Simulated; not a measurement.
The numbers below are computed, except where a source is named.
The hafnium ion Hf+, 71 electrons, occupied as [Xe] 4f14 5d1 6s1 5f1 (not the ground configuration). Code: a radial shooting solver on a logarithmic mesh with Libxc functionals. Model: scalar-relativistic Kohn-Sham, LDA (Slater exchange, Perdew-Zunger correlation), spin-polarised, spherical densities, finite nucleus; open shells are filled with parallel spins first (spin-orbit coupling, left out, can overturn this in heavy ions); Fermi nuclear charge, rms radius 5.347 fm.

Radial electron density D(r) = 4 pi r^2 rho(r):

r (bohr),D(r) (e/bohr),spin D(r)
0.0006945,3.815,0.000249
0.0009719,6.500,0.000422
0.001349,10.76,0.000692
0.001888,17.64,0.00112
0.002621,27.71,0.00173
0.003667,42.17,0.00254
0.005132,60.44,0.00343
0.007124,79.32,0.00404
0.009969,94.05,0.00376
0.01395,97.65,0.00202
0.01937,90.79,-0.000450
0.0271,87.58,-0.000583
0.03762,104.8,0.00555
0.05264,129.4,0.0164
0.07366,121.9,0.0256
0.1023,100.8,0.0401
0.1431,115.1,0.0477
0.2002,105.6,-0.00231
0.278,62.56,0.0112
0.389,67.92,0.0912
0.54,60.26,0.00544
0.7556,29.13,0.0876
1.057,15.67,0.343
1.468,7.914,0.573
2.054,2.504,0.831
2.851,0.8642,0.712
3.99,0.3123,0.308
5.583,0.1576,0.158
7.75,0.1393,0.139
10.85,0.06060,0.0606
15.18,0.006866,0.00687
21.07,0.0001481,0.000148

D(r) has 4 maxima, at r = 0.0129, 0.0584, 0.163, 0.435 bohr, and minima at 0.0248, 0.106, 0.308 bohr, inside which lie 1.91, 11.06, 29.80 electrons.

Timing: the run behind this took 0.35 s on one thread (processor not recorded).
